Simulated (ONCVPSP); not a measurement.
LDA (Perdew-Wang 92) ONCV dataset for radon, scalar-relativistic all-electron reference.

| Quantity | Value |
| --- | --- |
| Element | radon |
| Generator | ONCVPSP 4.0.1 |
| Type | optimised norm-conserving Vanderbilt (ONCV) |
| Functional | LDA (Perdew-Wang 92) |
| Relativity | scalar-relativistic |
| Frozen core | [Kr] 4d10 4f14 |
| Valence charge | 26 |
| Reference configuration | 5s2 5p6 5d10 6s2 6p5 (charge +1) |
| Partial waves | 5s+6s: rc 1.35 bohr, ncon 4, nbas 8, qcut 11.1 1/bohr, 3 projectors, debl 1.1 Ha; 5p+6p: rc 1.15 bohr, ncon 4, nbas 7, qcut 14.1 1/bohr, 2 projectors; 5d: rc 1.15 bohr, ncon 4, nbas 8, qcut 10.8 1/bohr, local |
| Local potential | the d channel |
| Core correction | Teter function, fcfact 1.75, rcfact 1.65 |

In the s channel the program set the typed energies aside and used -7.764, -1.143, 0.250 Ha.

All-electron outer shells of the reference configuration (LDA (PZ), scalar-relativistic, ld1.x):

```
shell  level (eV)  outermost node (bohr)  outermost maximum (bohr)
   4d     -528.63                   0.18                      0.36
   4f     -226.50                      –                      0.32
   5s     -211.28                   0.42                      0.72
   5p     -137.28                   0.45                      0.81
   5d      -55.77                   0.48                      0.94
   6s      -31.09                   0.90                      1.64
   6p      -16.16                   1.04                      2.00
```

What the tests gave:

* Cutoffs needed: 64 Ha and 75 Ha (the cutoffs (Ha) at which the residual kinetic energy of the hardest occupied pseudo-wave falls to 1 and 0.1 mHa per electron)
* Ghost test: no bound ghost flagged; GHOST(+) flags only above 600 eV
* Largest excitation error: -498 meV (all-electron minus pseudo) for 5s1 5p6 5d10 6s2 6p6, out of 4 test configurations
* rms error of d²Exc/dni dnj: 5.85 mHa without and 1.10 mHa with the model core

Generation and tests took about 3.3 s on one core of a shared server CPU.
